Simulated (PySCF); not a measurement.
Isomers of C10H14, from PBE0-D3(BJ)/def2-SVP geometry optimisation, gas phase in PySCF 2.14.0. One conformer each, no zero-point energy, no frequencies.

Question: Which isomer lies lowest at this level?
A. `[CH3:1][CH2:2][c:3]1[cH:4][cH:5][cH:6][c:7]([CH2:8][CH3:9])[cH:10]1` with C1–C2–C3–C4 90°, C6–C7–C8–C9 91° (m-diethylbenzene): A = 2277, B = 825.9, C = 666.3 MHz, dipole 0.34 D
B. `[CH3:1]/[CH:2]=[CH:3]/[CH:4]=[CH:5]\[C:6]#[C:7][CH:8]([CH3:9])[CH3:10]` with C2–C3–C4–C5 180°: A = 2136, B = 513.6, C = 426.6 MHz, dipole 0.90 D
C. `[CH:1]#[C:2]/[C:3]1=[CH:4]\[CH2:5][CH2:6][CH2:7][CH2:8][CH2:9][CH2:10]1` with C3–C4–C5–C6 -88°, C4–C5–C6–C7 48°, C5–C6–C7–C8 -80°, C6–C7–C8–C9 113°: A = 1567, B = 1363, C = 1015 MHz, dipole 1.07 D

Answer: A. That is m-diethylbenzene, `c1(cccc(CC)c1)CC`, 69.9 kcal/mol below the next.

```json
{"SMILES": "CCc1cccc(CC)c1", "mapped SMILES": "[CH3:1][CH2:2][c:3]1[cH:4][cH:5][cH:6][c:7]([CH2:8][CH3:9])[cH:10]1", "E (Eh)": "-388.77997", "relative (kcal/mol)": "0.0", "relative (kJ/mol)": "0.0", "dipole (D)": "0.34"}
{"SMILES": "C/C=C/C=C\\C#CC(C)C", "mapped SMILES": "[CH3:1]/[CH:2]=[CH:3]/[CH:4]=[CH:5]\\[C:6]#[C:7][CH:8]([CH3:9])[CH3:10]", "E (Eh)": "-388.66862", "relative (kcal/mol)": "69.9", "relative (kJ/mol)": "292.4", "dipole (D)": "0.90"}
{"SMILES": "C#C/C1=C\\CCCCCC1", "mapped SMILES": "[CH:1]#[C:2]/[C:3]1=[CH:4]\\[CH2:5][CH2:6][CH2:7][CH2:8][CH2:9][CH2:10]1", "E (Eh)": "-388.66572", "relative (kcal/mol)": "71.7", "relative (kJ/mol)": "300.0", "dipole (D)": "1.07"}
```

As drawn, the lowest has an aromatic ring, which the highest lacks; the highest has a C≡C bond and a C=C bond outside aromatic rings, which the lowest lacks.

Cost: 3 timed runs behind this (PBE0-D3(BJ)/def2-SVP geometry optimisation; inputs of 24 atoms) took 2.5 to 3.1 min of wall time each, on one thread of Arm Neoverse V2 (where recorded). Some hosts were shared with other jobs.
